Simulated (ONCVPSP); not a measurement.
# Pseudopotential generation for U (Z = 92): ONCV, LDA (Perdew-Wang 92), scalar-relativistic.

Input for ONCVPSP 4.0.1:

```
# ATOM AND REFERENCE CONFIGURATION
# atsym  z   nc   nv     iexc    psfile
  U 92.00   13    5  -001012      upf
#
#   n    l    f
    1    0    2.00
    2    0    2.00
    2    1    6.00
    3    0    2.00
    3    1    6.00
    3    2   10.00
    4    0    2.00
    4    1    6.00
    4    2   10.00
    4    3   14.00
    5    0    2.00
    5    1    6.00
    5    2   10.00
    5    3    3.00
    6    0    2.00
    6    1    6.00
    6    2    1.50
    7    0    1.50
#
# PSEUDOPOTENTIAL AND OPTIMIZATION
# lmax
    3
#
#   l,   rc,      ep,       ncon, nbas, qcut
    0    2.25    0.00    4    7    4.10
    1    1.75    0.00    3    8    3.90
    2    3.05    0.00    3    7    3.30
    3    1.80    0.00    3    7   11.20
#
# LOCAL POTENTIAL
# lloc, lpopt,  rc(5),   dvloc0
    4    5    1.10    3.00
#
# VANDERBILT-KLEINMAN-BYLANDER PROJECTORs
# l, nproj, debl
    0    2    0.80
    1    2    1.70
    2    3    3.50
    3    2    2.50
#
# MODEL CORE CHARGE
# icmod, fcfact, rcfact
    3    4.25    1.75
#
# LOG DERIVATIVE ANALYSIS
# epsh1, epsh2, depsh
   -3.00    5.00    0.02
#
# OUTPUT GRID
# rlmax, drl
    6.00    0.01
#
# TEST CONFIGURATIONS
# ncnf
    4
# nvcnf
#   n    l    f
    5
    5    3    3.00
    6    0    2.00
    6    1    6.00
    6    2    1.00
    7    0    2.00
#
    5
    5    3    3.00
    6    0    2.00
    6    1    6.00
    6    2    1.00
    7    0    1.00
#
    5
    5    3    3.00
    6    0    2.00
    6    1    6.00
    6    2    1.00
    7    0    0.00
#
    5
    5    3    4.00
    6    0    2.00
    6    1    6.00
    6    2    0.00
    7    0    1.00
#
```

Command:

```bash
oncvpsp.x < U.dat > U.out
```

Resulting log (shortened: citation, most of the input echo, consistency checks and plot data are left out):

```
ONCVPSP  (Optimized Norm-Conservinng Vanderbilt PSeudopotential)
scalar-relativistic version 4.0.1

#   n    l    f        energy (Ha)
    1    0    2.00    -4.2638125E+03
    2    0    2.00    -7.9725604E+02
    2    1    6.00    -6.6215221E+02
    3    0    2.00    -2.0126833E+02
    3    1    6.00    -1.6378987E+02
    3    2   10.00    -1.3134365E+02
    4    0    2.00    -5.1246072E+01
    4    1    6.00    -3.9008405E+01
    4    2   10.00    -2.6724899E+01
    4    3   14.00    -1.3695239E+01
    5    0    2.00    -1.1391156E+01
    5    1    6.00    -7.5978925E+00
    5    2   10.00    -3.6226703E+00
    5    3    3.00    -1.1294542E-01
    6    0    2.00    -1.7510236E+00
    6    1    6.00    -8.4378517E-01
    6    2    1.50    -8.2025093E-02
    7    0    1.50    -1.5584840E-01

Reference configufation results
  iterations    29
  all-electron total energy (Ha)   -2.79650656D+04

Begin loop to  construct optimized pseudo wave functions
and semi-local pseudopoentials for all angular momenta

Calculating optimized projector #   1

 for l=   0

    Fraction of norm inside rc  0.940511
    Optimizing pswf for qcut=   4.09 a_B^-1,  ecut=   8.37 Ha
    Residual kinetic energy error=  7.73D-04 Ha

    Energy error per electron        Cutoff
         Ha          eV             Ha
         0.01000     0.27211        5.62
         0.00100     0.02721        8.15
         0.00010     0.00272       22.10
         0.00001     0.00027       27.82

Calculating optimized projector #   2

 for l=   0

    Fraction of norm inside rc  0.063834
    Optimizing pswf for qcut=   4.09 a_B^-1,  ecut=   8.37 Ha
    Residual kinetic energy error=  5.64D-04 Ha

    Energy error per electron        Cutoff
         Ha          eV             Ha
         0.01000     0.27211        4.02
         0.00100     0.02721        7.70
         0.00010     0.00272       15.80
         0.00001     0.00027       29.67

   Wellstate for l =  1  n =  7
     eigenvalue =   0.8562
     asymptotic potential =   1.3562
     half-point radius =  3.0535

Calculating optimized projector #   1

 for l=   1

    Fraction of norm inside rc  0.494764
    Optimizing pswf for qcut=   3.90 a_B^-1,  ecut=   7.62 Ha
    Residual kinetic energy error=  8.35D-03 Ha

    Energy error per electron        Cutoff
         Ha          eV             Ha
         0.01000     0.27211        7.03
         0.00100     0.02721       54.30
         0.00010     0.00272       94.59

Calculating optimized projector #   2

 for l=   1

    Fraction of norm inside rc  0.162298
    Optimizing pswf for qcut=   3.90 a_B^-1,  ecut=   7.62 Ha
    Residual kinetic energy error=  1.24D-02 Ha

    Energy error per electron        Cutoff
         Ha          eV             Ha
         0.01000     0.27211        8.04
         0.00100     0.02721       20.61
         0.00010     0.00272       89.57
         0.00001     0.00027      160.11

   Wellstate for l =  2  n = 10
     eigenvalue =   3.4180
     asymptotic potential =   3.9180
     half-point radius =  5.6185

   Wellstate for l =  2  n = 11
     eigenvalue =   6.9180
     asymptotic potential =   7.4180
     half-point radius =  4.7510

Calculating optimized projector #   1

 for l=   2

    Fraction of norm inside rc  0.502823
    Optimizing pswf for qcut=   3.29 a_B^-1,  ecut=   5.43 Ha
    Residual kinetic energy error=  8.25D-05 Ha

    Energy error per electron        Cutoff
         Ha          eV             Ha
         0.01000     0.27211        3.19
         0.00100     0.02721        4.33
         0.00010     0.00272        5.59
         0.00001     0.00027       15.54

Calculating optimized projector #   2

 for l=   2

    Fraction of norm inside rc  0.148903
    Optimizing pswf for qcut=   3.29 a_B^-1,  ecut=   5.43 Ha
    Residual kinetic energy error=  3.42D-02 Ha

    Energy error per electron        Cutoff
         Ha          eV             Ha
         0.01000     0.27211        5.73
         0.00100     0.02721        8.22
         0.00010     0.00272       24.36
         0.00001     0.00027       33.71

Calculating optimized projector #   3

 for l=   2

    Fraction of norm inside rc  0.158706
    Optimizing pswf for qcut=   3.29 a_B^-1,  ecut=   5.43 Ha
    Residual kinetic energy error=  1.69D+00 Ha

    Energy error per electron        Cutoff
         Ha          eV             Ha
         0.01000     0.27211       11.31
         0.00100     0.02721       17.17
         0.00010     0.00272       35.57
         0.00001     0.00027       69.79

   Wellstate for l =  3  n =  7
     eigenvalue =   2.3871
     asymptotic potential =   2.8871
     half-point radius =  3.6672

Calculating optimized projector #   1

 for l=   3

    Fraction of norm inside rc  0.737547
    Optimizing pswf for qcut=  11.20 a_B^-1,  ecut=  62.73 Ha
    Residual kinetic energy error=  5.33D-08 Ha

    Energy error per electron        Cutoff
         Ha          eV             Ha
         0.01000     0.27211       33.30
         0.00100     0.02721       40.38
         0.00010     0.00272       46.07
         0.00001     0.00027       51.11

Calculating optimized projector #   2

 for l=   3

    Fraction of norm inside rc  0.122250
    Optimizing pswf for qcut=  11.20 a_B^-1,  ecut=  62.73 Ha
    Residual kinetic energy error=  2.80D-08 Ha

    Energy error per electron        Cutoff
         Ha          eV             Ha
         0.01000     0.27211       33.87
         0.00100     0.02721       41.79
         0.00010     0.00272       48.02
         0.00001     0.00027       53.16

Construct Vanderbilt / Kleinmman-Bylander projectors

B matrix Hermiticity error, ll=   0
   1   2    1.5503E-04

  Orthonormal projector coefficients  1.3775E+01  1.5579E+00

B matrix Hermiticity error, ll=   1
   1   2    2.5436E-04

  Orthonormal projector coefficients  1.1110E+01  1.9703E+00

B matrix Hermiticity error, ll=   2
   1   2   -1.1670E-04
   1   3    3.5056E-04
   2   3    2.0323E-04

  Orthonormal projector coefficients  1.0443E+01  2.5662E+00  5.3683E-01

B matrix Hermiticity error, ll=   3
   1   2   -3.7110E-04

  Orthonormal projector coefficients -1.8836E+00 -1.0653E+00

Model core correction analysis
  based on d2Exc/dn_idn_j

d2excae - all-electron derivatives

   -1.391517D-02   -1.498085D-02   -1.232327D-02   -5.377882D-03
   -3.073334D-03
   -1.498068D-02   -2.037242D-02   -1.671798D-02   -4.933777D-03
   -1.712865D-03
   -1.232308D-02   -1.671796D-02   -1.801723D-02   -8.870460D-03
   -3.665928D-03
   -5.377621D-03   -4.933767D-03   -8.870339D-03   -1.483444D-02
   -1.514362D-02
   -3.072809D-03   -1.712837D-03   -3.665589D-03   -1.514006D-02
   -2.037323D-02

d2excps - pseudofunction derivatives with no core correction

   -3.022909D-02   -2.864685D-02   -1.910462D-02   -6.417235D-03
   -4.218857D-03
   -2.864706D-02   -3.077838D-02   -2.084057D-02   -5.789898D-03
   -2.753981D-03
   -1.910496D-02   -2.084087D-02   -2.096290D-02   -9.644666D-03
   -3.993816D-03
   -6.417057D-03   -5.789949D-03   -9.644587D-03   -1.507592D-02
   -1.521710D-02
   -4.218486D-03   -2.754168D-03   -3.993486D-03   -1.521355D-02
   -2.047965D-02

rms 2nd derivative error    5.975026E-03

rmatch, rhocmatch    1.2366    4.5064

Teter function model core charge with specified parameters

d2excps - pseudofunction derivatives with core correction

   -1.580486D-02   -1.508062D-02   -1.132014D-02   -4.772697D-03
   -3.095391D-03
   -1.508063D-02   -1.588550D-02   -1.235538D-02   -3.928943D-03
   -1.575612D-03
   -1.132011D-02   -1.235536D-02   -1.367839D-02   -7.357071D-03
   -3.330405D-03
   -4.772463D-03   -3.928901D-03   -7.356868D-03   -1.390072D-02
   -1.485983D-02
   -3.094874D-03   -1.575573D-03   -3.330047D-03   -1.485625D-02
   -2.021947D-02

rms 2nd derivative error    1.910799E-03

Pseudoatom total energy  -52.254403

Diagnostic tests using Vanderbilt-Kleinman-Bylander pseudopotentials
  1 or more projectors used as specified by nproj input data

   l    rcore       rmatch      e in        delta e   norm test  slope test

   0   2.2626349   2.3313334  -1.7510236   0.0000009   1.0001547   1.0001502
   0   2.2626349   2.3313334  -0.1558484   0.0000018   1.0000302   1.0000253

   1   1.7599458   1.8133815  -0.8437852   0.0002202   1.0000695   1.0008888
   1   1.7599458   1.8133815   0.8562148   0.0002644   1.0003549   1.0003549

   2   3.0515010   3.1441511  -0.0820251  -0.0000090   0.9999967   0.9998560
   2   3.0515010   3.1441511   3.4179749   0.0000067   1.0001189   1.0001189
   2   3.0515010   3.1441511   6.9179749   0.0002934   1.0002509   1.0002509

   3   1.8025661   1.8572959  -0.1129454  -0.0000023   1.0001342   1.0001178
   3   1.8025661   1.8572959   2.3870546   0.0000649   1.0003279   1.0003279

 Testing for bound ghosts
   n   l    E NL Schr. Eq   E Basis Diag.   E Cutoff

       0                       -6.553476     37.21  WARNING - GHOST(-)
   1   0       -1.751023       -1.751007     37.21
   2   0       -0.155847       -0.131504     37.21

   2   1       -0.843565       -0.843061     97.39

   3   2       -0.082034       -0.080370     36.94

   4   3       -0.112948       -0.110919     91.18

 Testing for highly-localized positive-energy ghosts
       l    <radius>/rc     E Basis Diag.   E Cutoff

       1        0.285694       -0.307452     97.39  WARNING - GHOST(+)

       2        0.277171        8.896027     36.94  WARNING - GHOST(+)

Test configuration 0

   n   l     f        eae           eps        diff
   1   0  2.0000-4263.81245935
   2   0  2.0000 -797.25603669
   2   1  6.0000 -662.15221081
   3   0  2.0000 -201.26832811
   3   1  6.0000 -163.78987044
   3   2 10.0000 -131.34364908
   4   0  2.0000  -51.24607156
   4   1  6.0000  -39.00840513
   4   2 10.0000  -26.72489902
   4   3 14.0000  -13.69523851
   5   0  2.0000  -11.39115617
   5   1  6.0000   -7.59789249
   5   2 10.0000   -3.62267027
   5   3  3.0000   -0.11294542   -0.11294774   -2.33D-06
   6   0  2.0000   -1.75102362   -1.75102268    9.37D-07
   6   1  6.0000   -0.84378517   -0.84356496    2.20D-04
   6   2  1.5000   -0.08202509   -0.08203413   -9.04D-06
   7   0  1.5000   -0.15584840   -0.15584657    1.84D-06

    Total energies and differences
      AE_ref= -2.79650656D+04  AE_tst= -2.79650656D+04  dif=  0.00D+00
      PS_ref= -5.22544028D+01  PS_tst= -5.22544028D+01  dif= -7.11D-15
      PSP excitation error=  7.11D-15

Test configuration 1

   n   l     f        eae           eps        diff
   1   0  2.0000-4263.82724804
   2   0  2.0000 -797.27158576
   2   1  6.0000 -662.16775847
   3   0  2.0000 -201.28353703
   3   1  6.0000 -163.80507568
   3   2 10.0000 -131.35894515
   4   0  2.0000  -51.26123550
   4   1  6.0000  -39.02357674
   4   2 10.0000  -26.74009134
   4   3 14.0000  -13.71039966
   5   0  2.0000  -11.40644577
   5   1  6.0000   -7.61327012
   5   2 10.0000   -3.63830409
   5   3  3.0000   -0.12817948   -0.12762431    5.55D-04
   6   0  2.0000   -1.76731478   -1.76654339    7.71D-04
   6   1  6.0000   -0.85887518   -0.85892999   -5.48D-05
   6   2  1.0000   -0.09077625   -0.09107818   -3.02D-04
   7   0  2.0000   -0.16162200   -0.16155103    7.10D-05

    Total energies and differences
      AE_ref= -2.79650656D+04  AE_tst= -2.79651017D+04  dif= -3.61D-02
      PS_ref= -5.22544028D+01  PS_tst= -5.22904960D+01  dif= -3.61D-02
      PSP excitation error= -5.12D-05

Test configuration 2

   n   l     f        eae           eps        diff
   1   0  2.0000-4264.05362011
   2   0  2.0000 -797.49700931
   2   1  6.0000 -662.39320345
   3   0  2.0000 -201.50856695
   3   1  6.0000 -164.03010609
   3   2 10.0000 -131.58395999
   4   0  2.0000  -51.48635902
   4   1  6.0000  -39.24870695
   4   2 10.0000  -26.96520606
   4   3 14.0000  -13.93546914
   5   0  2.0000  -11.63146582
   5   1  6.0000   -7.83833056
   5   2 10.0000   -3.86346147
   5   3  3.0000   -0.35251090   -0.35249405    1.68D-05
   6   0  2.0000   -1.99316471   -1.99282075    3.44D-04
   6   1  6.0000   -1.08408045   -1.08405046    3.00D-05
   6   2  1.0000   -0.29740562   -0.29773737   -3.32D-04
   7   0  1.0000   -0.35148032   -0.35154345   -6.31D-05

    Total energies and differences
      AE_ref= -2.79650656D+04  AE_tst= -2.79648472D+04  dif=  2.18D-01
      PS_ref= -5.22544028D+01  PS_tst= -5.20358770D+01  dif=  2.19D-01
      PSP excitation error= -1.72D-04

Test configuration 3

   n   l     f        eae           eps        diff
   1   0  2.0000-4264.31472114
   2   0  2.0000 -797.75678923
   2   1  6.0000 -662.65300968
   3   0  2.0000 -201.76770280
   3   1  6.0000 -164.28923934
   3   2 10.0000 -131.84308694
   4   0  2.0000  -51.74555909
   4   1  6.0000  -39.50790598
   4   2 10.0000  -27.22437823
   4   3 14.0000  -14.19457192
   5   0  2.0000  -11.89033189
   5   1  6.0000   -8.09719524
   5   2 10.0000   -4.12236236
   5   3  3.0000   -0.60920577   -0.61027934   -1.07D-03
   6   0  2.0000   -2.25219811   -2.25282594   -6.28D-04
   6   1  6.0000   -1.34088335   -1.34107837   -1.95D-04
   6   2  1.0000   -0.52943451   -0.53006267   -6.28D-04

    Total energies and differences
      AE_ref= -2.79650656D+04  AE_tst= -2.79643938D+04  dif=  6.72D-01
      PS_ref= -5.22544028D+01  PS_tst= -5.15819444D+01  dif=  6.72D-01
      PSP excitation error= -6.50D-04

Test configuration 4

   n   l     f        eae           eps        diff
   1   0  2.0000-4263.91384005
   2   0  2.0000 -797.35026463
   2   1  6.0000 -662.24704798
   3   0  2.0000 -201.35178953
   3   1  6.0000 -163.87335263
   3   2 10.0000 -131.42785600
   4   0  2.0000  -51.33091043
   4   1  6.0000  -39.09356940
   4   2 10.0000  -26.81011156
   4   3 14.0000  -13.77932810
   5   0  2.0000  -11.47798065
   5   1  6.0000   -7.68757455
   5   2 10.0000   -3.71976836
   5   3  4.0000   -0.25047296   -0.25006683    4.06D-04
   6   0  2.0000   -1.89345212   -1.88682503    6.63D-03
   6   1  6.0000   -1.00760905   -1.00767719   -6.81D-05
   7   0  1.0000   -0.33009099   -0.32994730    1.44D-04

    Total energies and differences
      AE_ref= -2.79650656D+04  AE_tst= -2.79648691D+04  dif=  1.97D-01
      PS_ref= -5.22544028D+01  PS_tst= -5.20546182D+01  dif=  2.00D-01
      PSP excitation error= -3.26D-03
```

Note: ghosts flagged at negative energy: s at -178.3 eV, p at -8.4 eV; GHOST(+) flagged for d at 242.1 eV. A true bound ghost makes a file unfit for plane-wave use.

The run took about 5.7 s on one core of a shared server CPU.
